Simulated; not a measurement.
The structure below was handed to an optimiser as a first guess. Sn(OH)3 (intended: SMILES [OH][Sn]([OH])[OH]), torsions set: O2-Sn1-O4-H5 = 60 deg, O2-Sn1-O6-H7 = 180 deg.

```xyz
7

Sn     0.1861     0.6499     0.1916
O      1.4640    -0.0432    -1.3236
H      2.0389    -0.7710    -1.0849
O     -0.2643    -1.0150     1.3839
H      0.4962    -1.4331     1.7916
O     -1.6141     1.1383    -0.7629
H     -2.3071     1.4740    -0.1956
```
Charge 0, spin multiplicity 2.

Calculation: B3LYP (VWN5)-D3(BJ)/def2-TZVP with def2 ECPs, unrestricted.

After 45 energy evaluations the energy has fallen by 0.364 eV and the intended bonds are there. The end point (C3): minimum. The set torsions now read 33, 145°.

Final geometry:
Bonds (Å): Sn1–O2 1.993, Sn1–O4 1.993, Sn1–O6 1.993, O2–H3 0.966, O4–H5 0.966, O6–H7 0.966; angles (°): O2–Sn1–O4 105.5, O2–Sn1–O6 105.6, O4–Sn1–O6 105.5, Sn1–O2–H3 112.8, Sn1–O4–H5 112.7, Sn1–O6–H7 112.7.

At the end point <S²> = 0.76. Spin–orbit coupling is left out, which matters for heavy atoms. Bonds are judged by distance (1.2 times the sum of covalent radii, 1.32 for bridging hydrogen, 1.5 where pieces are held stiffly; atoms across a flat four-ring of two O, N, S or halogen bridges, and doubly bridged s-block atoms, are not joined).
